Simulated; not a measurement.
`C[O][Ga]([F])[SH]` + H₂ → `[F][GaH][SH]` + CH₃OH  (hydrogenolysis of a Ga–O bond)

Computed with an electronic-structure code on PBE0-D4/def2-TZVP structures; ΔE is electronic, products minus reactants. CCSD(T)/CBS adds triple-zeta CCSD(T) − MP2 to the extrapolated MP2 energy (def2 sets, frozen cores). This one scheme is used for every species. Functionals use def2-TZVPP. B3LYP here is the variant with VWN-RPA as its local correlation; programs differ in this. HSE06 is defined as in plane-wave codes. For Ga outer-core shells are correlated without core-valence functions, which leaves a few kJ/mol of doubt a bond. Scalar relativity is left out up to krypton. One conformer a species, not always the lowest.

Is it downhill or uphill in electronic energy at CCSD(T)/CBS, and by how much? (Estimate.)

Computed: Uphill: ΔE = +30.3 kJ/mol.

What do these levels give: LDA (SPW92), BLYP-D4, B3LYP-D4, BHLYP-D4, CAM-B3LYP-D4, B3LYP, HSE06, BHLYP, CCSD/def2-SVP, CCSD(T)/def2-SVP, SCS-MP2/def2-QZVPP, MP2/CBS(def2)? (Best estimate.)

Computed: LDA (SPW92) 19.9, BLYP-D4 32.5, B3LYP-D4 27.6, BHLYP-D4 25.1, CAM-B3LYP-D4 25.5, B3LYP 18.7, HSE06 15.4, BHLYP 17.2, CCSD/def2-SVP 31.9, CCSD(T)/def2-SVP 35.9, SCS-MP2/def2-QZVPP 34.9, MP2/CBS(def2) 37.5 kJ/mol.

Largest T1 diagnostic among the species: 0.014.

The D4 term adds +8.9 kJ/mol with B3LYP and +5.0 kJ/mol with PBE0; it sums over pairs of atoms, weighted by their polarisabilities, and B3LYP, whose exchange is more repulsive, gets the larger term. Leaving LDA and LC-ωPBE aside and taking each functional with its dispersion term where it has one, the values, not all of them listed here, spread over 13.6 kJ/mol, from B97M-V to BLYP-D4.

Wall-clock times of runs on species here (2 to 9 atoms): BLYP-D4/def2-TZVPP single point (4 runs), 0.1 to 2.7 s each on 2 threads; PBE0-D4/def2-TZVP vibrational analysis (4 runs), 0.15 to 81 s each on 2 threads, plus one NVIDIA H100 GPU for one of the runs. The processor was AMD EPYC 7R13 (where recorded). Some hosts and some GPUs were shared with other jobs. The program was a development build.
